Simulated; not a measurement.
La6+, 51 electrons, occupied as [Kr] 4d10 5s2 5p3.

Method: scalar-relativistic Kohn-Sham, LDA (Slater exchange, Perdew-Wang correlation), spin-polarised, spherical densities, finite nucleus; open shells are filled with parallel spins first (spin-orbit coupling, left out, can overturn this in heavy ions); Fermi nuclear charge, rms radius 4.855 fm; computed with a radial shooting solver on a logarithmic mesh with Libxc functionals.

Energy parts (hartree):
total: -8478.2138
kinetic: 8965.5456
electron-nucleus: -20393.0223
Hartree: 3143.7127
exchange-correlation: -194.4498

Orbitals (lengths in bohr, moments of r in powers of bohr):
| orbital | occ. | eigenvalue (hartree) | <r^2> |
|---|---|---|---|
| 1s up | 1 | -1425.127 | 0.0008551 |
| 1s down | 1 | -1425.118 | 0.0008551 |
| 2s up | 1 | -229.1026 | 0.01364 |
| 2s down | 1 | -229.0971 | 0.01364 |
| 2p up | 3 | -205.7310 | 0.01085 |
| 2p down | 3 | -205.7232 | 0.01085 |
| 3s up | 1 | -51.01827 | 0.09316 |
| 3s down | 1 | -51.00996 | 0.09315 |
| 3p up | 3 | -43.55156 | 0.09312 |
| 3p down | 3 | -43.54252 | 0.09311 |
| 3d up | 5 | -32.78946 | 0.07976 |
| 3d down | 5 | -32.78093 | 0.07975 |
| 4s up | 1 | -12.31828 | 0.4819 |
| 4s down | 1 | -12.30094 | 0.4812 |
| 4p up | 3 | -9.88263 | 0.5442 |
| 4p down | 3 | -9.86356 | 0.5426 |
| 4d up | 5 | -6.35307 | 0.6748 |
| 4d down | 5 | -6.32772 | 0.6688 |
| 5s up | 1 | -3.80003 | 2.387 |
| 5s down | 1 | -3.69323 | 2.380 |
| 5p up | 3 | -3.10945 | 2.921 |
| 5p down | 0 | -2.99979 | 2.942 |

The highest occupied level is 5p up at -84.613 eV. For comparison, the ionisation energy in NIST's Atomic Spectra Database is 88 eV (theoretical). In exact Kohn-Sham theory the highest level is minus the ionisation energy, but local and semilocal functionals leave it too shallow, through self-interaction and a potential that decays too fast; potentials with the right tail come closer. The density falls to 0.001 e/bohr^3 at r = 3.06 bohr. The electron density at the nucleus is 3.633e+05 e/bohr^3 (large components only). The spin density at the nucleus is -4.174 e/bohr^3 (1s -1.049, 2s 0.201, 3s 0.000, 4s -0.225, 5s -3.102).

The calculation behind this took 0.16 s of wall time on one thread (processor not recorded).
